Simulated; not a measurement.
Reactions of C2H7AlSe (`[CH3][AlH][Se]C`).

Gas-phase electronic energies from the program, PBE0-D4/def2-TZVP geometries. CBS: MP2 limit from def2 TZ/QZ plus the TZ coupled-cluster correction, frozen cores. Functionals use def2-TZVPP. Elements past krypton have def2 core potentials. For Se, Te outer-core shells are correlated without core-valence functions, which leaves a few kJ/mol of doubt a bond. Scalar relativity is left out up to krypton. One conformer a species, not always the lowest.

```
                                                                             reaction  PBE-D4 (kcal/mol)
                                 `[CH3][AlH][Se]C` + `CCCO` → `C[Se][AlH2]` + `CCCCO`               11.0
              `[CH3][AlH][Se]C` + `N#Cc1ccccc1` → `[CH3][AlH][c]1ccccc1` + `C[Se]C#N`               33.3
`[CH3][AlH][Se]C` + `[NH2][Al]([OH])[SiH3]` → `C[O][Al]([NH2])[SiH3]` + `C[Se][AlH2]`               24.2
                `[CH3][AlH][Se]C` + `[SiH3][TeH]` → `[CH3][AlH][Te][SiH3]` + `C[SeH]`               -2.1
```

Task: Give the CCSD(T)/CBS values in the same order. (An estimate is asked.)

Result: the program gave: 10.6, 33.3, 25.4, -2.3 kcal/mol.

Largest T1 diagnostic: 0.013, for `[NH2][Al]([OH])[SiH3]`.

Wall-clock times of runs on species here: PBE0-D4/def2-TZVP vibrational analysis (9 runs), 43 s to 3.7 min each. They ran on 2 to 4 threads of various AMD EPYC and Arm Neoverse processors (where recorded), plus one NVIDIA H100 GPU for one of the runs. Some shared hosts and GPUs; development build.
